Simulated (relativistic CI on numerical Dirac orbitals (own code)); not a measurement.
Method of calculation: Dirac-Coulomb-Breit CI, separate exchange-only KLI orbitals for each configuration, model QED, unscaled Slater integrals (own radial code, finite nucleus).

The strongest absorption lines from the ground level of an ion, among the configurations computed and to levels below about 593 eV (vacuum wavelength in nm, gf): 2.8497 (0.64), 2.8902 (2.5), 3.8443 (4.2), 3.8460 (3), 3.8493 (6.6), 4.6470 (1.2), 6.5932 (5.7), 6.7133 (2.8).

(1) Which ion is it?
A. No³⁵⁺
B. Db³⁶⁺
C. Es³²⁺
D. Db³⁸⁺

Results:

(1) D. Db³⁸⁺ has 67 electrons and the ground level 4f¹⁴5s²5p⁵ ²P°3/2; the strongest line goes to 4f¹⁴5s²5p⁴5d ²D5/2. The pattern of lines fixes the number of electrons, and along that sequence the line energies rise steadily with the charge (about as its square where n changes within one kind of shell, about linearly where n is kept but much faster in heavy ions where fine structure, which grows about as Z⁴, sets the gap, and irregularly where shells cross), which fixes Z. Configurations outside the model, such as inner-shell arrays, can give stronger lines. At this charge energies of transitions that change n are usually good to better than 1 %, and those within a shell (Δn = 0) to a few per cent.

LS names give the leading component of a level, which can be under half, so a name can repeat, a term be missing and a line seem to break the LS rules.

Time and hardware: the run behind this took 1.2 s of wall time on one thread of Arm Neoverse V1. The host was shared, so the time is rough.
